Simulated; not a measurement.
Results at the PBE0-D4/def2-TZVP geometry: size of the dipole moment (ωB97M-V/def2-TZVPP) 2.89 D; HOMO energy (PBE/def2-TZVPP) -5.21 eV; HOMO energy (PBE0/def2-TZVPP) -6.41 eV.

Each molecule was computed in one conformer, which needn't be the lowest.

(1) Which molecule gave them?
A. `CC1[SiH2][SiH2]1`
B. `NC(=S)CF`
C. `[SiH3]B1B[SiH2]1`
D. `OCN[AsH2]`

## Answers

(1) B. The others give `OCN[AsH2]`: 0.91, -5.87, -7.27; `[SiH3]B1B[SiH2]1`: 1.84, -6.21, -7.05; `CC1[SiH2][SiH2]1`: 0.52, -5.63, -6.62.

Wall times of runs on species here: PBE0-D4/def2-TZVP vibrational analysis (2 runs), 3 to 4.7 min each. They ran on 2 threads of Arm Neoverse N1 or Arm Neoverse V1. Shared hosts; development build.
